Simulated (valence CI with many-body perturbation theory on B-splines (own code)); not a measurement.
## Cm³³⁺: what each term of the Hamiltonian does

Calculated by configuration interaction combined with many-body perturbation theory (CI+MBPT): three valence electrons over a frozen Dirac-Fock core [Kr] 4d10 4f14, a basis of 11 s, 11 p, 9 d, 7 f, 5 g, 2 h, 1 i functions for each j, with the one-electron correlation potential Σ1, the two-electron term Σ2, the three-electron term Σ3, Breit, model QED; selected CI, second order for the rest (own B-spline code, finite nucleus).

The last digits are not significant, and no measured levels were compared; by estimate large intervals hold to a few tenths of a per cent, small ones and those within an open d or f shell to about a per cent. The list stops below the first excitations out of the core.

Each rung adds one term. CI alone is the Dirac-Coulomb CI over the frozen core; QED comes last and gives the full result, which names the levels. Energies are above (5s^2 5p1/2) J=1/2 on the same rung, in eV.

Levels are named by their leading jj configuration (3d3/2^4 stands for four electrons in 3d with j = 3/2), which in mixed levels can hold well under half, so a name can repeat and another be missing. Letters in brackets count levels of one name in rising energy.

| Level | CI alone | Σ1 | Σ2 | Σ3 | Breit | QED | Full |
| --- | --- | --- | --- | --- | --- | --- | --- |
| (5s 5p1/2^2) J=1/2 | 75.66 | +0.019 | +0.189 | +0.001 | +0.675 | -0.901 | 75.65 |
| (5s^2 5p3/2) J=3/2 | 95.40 | +0.730 | +0.282 | +0.004 | -1.020 | +0.038 | 95.43 |
| (5s 5p1/2 5p3/2) J=3/2 [a] | 161.37 | +0.735 | +1.168 | +0.017 | -0.342 | -0.859 | 162.08 |
| (5s 5p1/2 5p3/2) J=5/2 | 167.54 | +0.745 | +0.747 | +0.011 | -0.371 | -0.854 | 167.81 |
| (5s 5p1/2 5p3/2) J=3/2 [b] | 175.69 | +0.757 | -0.043 | +0.002 | -0.373 | -0.843 | 175.19 |
| (5s 5p1/2 5p3/2) J=1/2 | 177.04 | +0.747 | -0.592 | +0.004 | -0.344 | -0.855 | 176.00 |

The middle columns are the shifts that each term adds.

(1) How does the ionisation energy move along the ladder, and which term matters most?

Results:

(1) CI alone 1179.3, + Σ1 1182.4, + Σ2 1182.8, + Σ3 1182.7, + Breit 1180.8, + QED 1180.7 eV. The largest step is Σ1, 3.1 eV. NIST lists 1180 ± 60 eV (theoretical).

The run behind this needed 99 s on one thread of Intel Xeon Platinum 8375C (Ice Lake). The host was shared, so the time is rough.
